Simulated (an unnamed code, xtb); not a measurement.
PBE against CCSD(T) for CH2F, multiplicity 2. Each level is taken at its own relaxed geometries (xtb for GFN-FF, GFN2-xTB; the unnamed code for the rest; where no basis is named, def2-TZVP; correlated levels with the program's default frozen cores; DFT functionals carry a dispersion term only where D3 is named; B3LYP without a tag has the VWN-RPA local term).

The structure compared is the lowest at CCSD(T) among those that both levels reach and that pass the checks made (modes over 15 cm⁻¹, clear bonding, no singlet with degenerate open orbitals and, where defined, T1 under 0.022 for singlets or 0.03 for open shells and <S²> within 0.1 of the pure value). Its geometry at CCSD(T):

```xyz
4

C     -0.0947    -0.1321     0.0000
H     -0.5705     0.0487     0.9552
H     -0.5705     0.0487    -0.9552
F      1.2357     0.0347     0.0000
```
Charge 0, spin multiplicity 2.

```tsv
quantity	GFN-FF	GFN2-xTB	B3LYP/6-31G*	HF	LDA/6-31G*	PBE	MP2	CCSD(T)	PBE − CCSD(T)
mean C–H bond (Å)	1.071	1.071	1.085	1.073	1.096	1.089	1.079	1.082	+0.007
mean F–C bond (Å)	1.300	1.332	1.343	1.323	1.328	1.346	1.339	1.341	+0.005
highest mode (cm⁻¹)	-	3202	3289	3410	3209	3217	3355	3295	-78
harmonic zero-point energy (kcal/mol)	-	14.62	15.63	16.58	15.11	14.94	15.88	15.60	-0.66
```

A dash: that level gave no like point that passes the checks, or, for GFN-FF, its modes and saddle points are not compared.

The ab initio and DFT runs are unrestricted. Only some starts were tried; other isomers or loose complexes may lie lower. Modes are matched by rank, not by symmetry. 

CCSD(T) is a level with limits of its own, so these are differences from it and not errors. Differences are taken before rounding.
Like structures have the same bonds, angles within 12° and torsions within 30°; open shells and d-metal species must also agree within 0.045 Å and 12 % in the top mode, and such a diatomic may not be both longer by over 0.015 Å and stiffer by over 3 % at one level, to screen out the grossest mismatches of electronic state.
GFN-FF: GFN-FF is a force field without electrons.
GFN2-xTB: This xTB method has no spin polarisation; the multiplicity only sets the occupations.
GFN-FF builds its bonding topology from the geometry at which each relaxation starts.
Bonds are judged by distance (1.2 times the sum of covalent radii, 1.32 for bridging hydrogen, 1.5 where pieces are held stiffly; atoms across a flat four-ring of two O, N, S or halogen bridges, and doubly bridged s-block atoms, are not joined).
